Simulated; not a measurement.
Effect of the nuclear size on the hassium ion Hs2+, [Rn] 5f14 6d5 7s1. Calculated with a radial shooting solver on a logarithmic mesh with Libxc functionals: Dirac Kohn-Sham, exchange-only LDA, spin-unpolarised, spherical densities, finite nucleus; open shells are shared between the two j in proportion to 2j + 1; Fermi nuclear charge, rms radius 5.97 fm. The rms radius is varied about that value; shifts are against it.

rms radius (fm),total energy shift (eV),density at nucleus (e/bohr^3),1s1/2 shift (meV),2s1/2 shift (meV),6s1/2 shift (meV),6p1/2 shift (meV),7s1/2 shift (meV),6d5/2 shift (meV),7p1/2 (empty) shift (meV)
4.9165,-583,2.881e+07,-212000,-43000,-192,-20.1,-25.7,5.49,-1.06
5.4893,-268,2.626e+07,-97300,-19700,-88.1,-9.27,-11.8,2.52,-0.488
5.9666,0,2.448e+07,0.000,0.000,0.000,0.000,0.000,0.000,0.000
6.5394,326,2.266e+07,118000,24000,107,11.3,14.3,-3.07,0.602
6.7303,435,2.212e+07,158000,32100,143,15.2,19.1,-4.10,0.807

Slopes of the eigenvalues against <r^2> in GHz/fm^2, as finite differences over the two radii next to the reference (eigenvalue slopes, not the field-shift constants of lines): 1s1/2 4130000, 2s1/2 837000, 6s1/2 3740, 6p1/2 395, 7s1/2 500, 6d5/2 -107, 7p1/2 (empty) 20.9.

Time and hardware: 5 timed runs behind this took 0.29 to 0.31 s of wall time each (median 0.29 s), on one thread (processor not recorded).
